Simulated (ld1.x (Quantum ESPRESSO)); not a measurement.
## Pseudopotential generation for holmium (Ho): PAW, PBE, scalar-relativistic.

* Element: Ho (Z = 67)
* Generator: ld1.x (Quantum ESPRESSO) 7.5
* Type: PAW
* Functional: PBE
* Relativity: scalar-relativistic
* Frozen core: [Kr] 4d10
* Valence charge: 21
* Reference configuration: 4f11 5s2 5p6 5d0 6s2 6p0
* Partial waves: 5s (bound): rcut 2.40, rcutus 2.60 bohr; 6s (bound): rcut 2.40, rcutus 2.60 bohr; 5p (bound): rcut 2.00, rcutus 2.40 bohr; 6p (bound, empty): rcut 2.00, rcutus 2.40 bohr; 5d (bound, empty): rcut 2.65, rcutus 2.85 bohr; 5d channel at 5.15 Ry: rcut 2.65, rcutus 2.85 bohr; 4f (bound): rcut 0.95, rcutus 1.25 bohr; 4f channel at 0.45 Ry: rcut 0.95, rcutus 1.25 bohr
* Local potential: all-electron potential smoothed inside 2.05 bohr (lloc = -2)
* Core correction: Bessel-smoothed model core inside 0.95 bohr
* Augmentation charge: BG, radius 0.85 bohr

Problem. Is the overlap operator S = 1 + Σ q|β⟩⟨β| positive definite (Bessel basis up to 400 Ry)?

Solution. No: its lowest eigenvalue is -521.115, in the s channel, so the generalised eigenproblem breaks down once the basis is large enough.

Test run stopped at test 1 of 7 (negative rho).

The ghost test of this file was not conclusive. Its overlap operator is not positive definite in a basis up to 400 Ry (lowest eigenvalue s -521.11), so the file is unfit for use: the generalised eigenproblem breaks down once the basis is large enough, and its test numbers describe a broken file.

Timing: the run behind this took 5.6 s of wall time on one thread (processor not recorded).
